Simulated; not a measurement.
The gradient vanishes at this geometry of GeH3O3 (point group Cs).

```xyz
7

O     -1.4241    -0.6303     0.0000
Ge     0.2372    -0.0679     0.0000
O      0.9546    -1.7471     0.0000
O     -0.2214     1.7224     0.0000
H     -2.0200     0.1259     0.0000
H      1.9170    -1.6933     0.0000
H      0.5567     2.2901     0.0000
```
Charge 0, spin multiplicity 2.

Problem. A frequency calculation with PBE0/def2-TZVP, unrestricted follows. What does it show?

Solution. First-order saddle, 240i cm⁻¹. Harmonic wavenumbers (cm⁻¹): 240i, 208, 279, 380, 409, 520, 533, 591, 747, 841, 875, 968, 3845, 3850, 3865. The lowest imaginary mode moves mainly O3, O4, Ge2. Stepping along it and relaxing lowers the energy by 20.2 kcal/mol: the bonds are kept (that point against this one: Ge–O 1.78 against 1.75/1.83/1.85 Å; sorted bond angles differing by up to 65°, as the planar T-shaped GeO3 core becomes pyramidal), and the point group is then C3 (minimum). At the final point <S²> = 0.75.
